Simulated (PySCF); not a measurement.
Isomers of C4H7F2OSi (doublet state), one GFN2-xTB conformer each. Single-point energies are computed at B3LYP/pcH-1 (PySCF, gas phase, no added dispersion term), electronic only. GFN2-xTB treats the open shell by occupation alone, and not every SCF solution was tested for stability.

Task: Rank them by B3LYP/pcH-1 energy, lowest first (kcal/mol).
A. `[F:1][CH2:2][C@@H:3]1[CH2:4][O:5][SiH:6][C@H:7]1[F:8]` (doublet state) with F1–C2–C3–C4 -60°, C2–C3–C4–O5 -160°, C3–C4–O5–Si6 18°, C4–O5–Si6–C7 3°, O5–Si6–C7–F8 -141°
B. `[F:1][CH2:2][C@H:3]1[CH2:4][O:5][SiH2:6][C:7]1[F:8]` (doublet state) with F1–C2–C3–C4 62°, C2–C3–C4–O5 135°, C3–C4–O5–Si6 -14°, C4–O5–Si6–C7 8°, O5–Si6–C7–F8 177°
C. `[F:1][CH:2][C@@H:3]1[CH2:4][O:5][SiH2:6][C@H:7]1[F:8]` (doublet state) with F1–C2–C3–C4 48°, C2–C3–C4–O5 -160°, C3–C4–O5–Si6 23°, C4–O5–Si6–C7 -2°, O5–Si6–C7–F8 -137°
D. `[F:1][CH2:2][C:3]1[CH2:4][O:5][SiH2:6][C@H:7]1[F:8]` (doublet state) with F1–C2–C3–C4 36°, C2–C3–C4–O5 140°, C3–C4–O5–Si6 2°, C4–O5–Si6–C7 10°, O5–Si6–C7–F8 -139°

Result: A (0.0), B (3.8), D (7.7), C (9.1).

Neighbours under 5.0 kcal/mol apart (FC[C@@H]1CO[SiH][C@H]1F and FC[C@H]1CO[SiH2][C]1F; FC[C@H]1CO[SiH2][C]1F and FC[C]1CO[SiH2][C@H]1F; FC[C]1CO[SiH2][C@H]1F and F[CH][C@@H]1CO[SiH2][C@H]1F) can change places with a better method, another conformer or zero-point energy. GFN2-xTB itself gives, in the same order: 0.0, 2.3, 5.1, 8.7. Both levels put the same isomer lowest; measured from each level's own lowest isomer, the values differ by up to 2.6 kcal/mol (FC[C]1CO[SiH2][C@H]1F: 5.1 against 7.7).

Timing: 4 timed runs behind this (inputs of 15 atoms) took 72 s to 1.8 min of wall time each, on one thread of various Arm Neoverse and Intel Xeon processors. The hosts were shared with other jobs, which can slow a run.
